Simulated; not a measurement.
Q: The mean radii <r> (bohr) of the occupied orbitals of an atom or ion are listed with their occupations. Method: non-relativistic Kohn-Sham, PBE, spin-polarised, spherical densities, point nucleus; computed with a radial shooting solver on a logarithmic mesh with Libxc functionals.

| orbital | occ. | <r> |
|---|---|---|
| 1s up | 1 | 0.01481 |
| 1s down | 1 | 0.01481 |
| 2s up | 1 | 0.06175 |
| 2s down | 1 | 0.06175 |
| 2p up | 3 | 0.05201 |
| 2p down | 3 | 0.05201 |
| 3s up | 1 | 0.1523 |
| 3s down | 1 | 0.1523 |
| 3p up | 3 | 0.1440 |
| 3p down | 3 | 0.1440 |
| 3d up | 5 | 0.1242 |
| 3d down | 5 | 0.1242 |
| 4s up | 1 | 0.3165 |
| 4s down | 1 | 0.3165 |
| 4p up | 3 | 0.3139 |
| 4p down | 3 | 0.3138 |
| 4d up | 5 | 0.3055 |
| 4d down | 5 | 0.3055 |
| 4f up | 7 | 0.2839 |
| 4f down | 7 | 0.2838 |
| 5s up | 1 | 0.5885 |
| 5s down | 1 | 0.5884 |
| 5p up | 3 | 0.5974 |
| 5p down | 3 | 0.5973 |
| 5d up | 1 | 0.6143 |

Name the element and its charge. Open shells, if any, are filled with parallel spins first.

A: Z = 102, nobelium, charge +33: No33+ in [Xe] 4f14 5d1. The 1s radius gives Z: for a bare nucleus <r> = 1.5/Z, 0.01471 bohr for Z = 102, and screening makes it slightly larger (0.01481 here). The occupations add up to 69, and the charge is Z minus that.

Run time: the calculation behind this took 0.19 s (wall time) on one thread (processor not recorded).
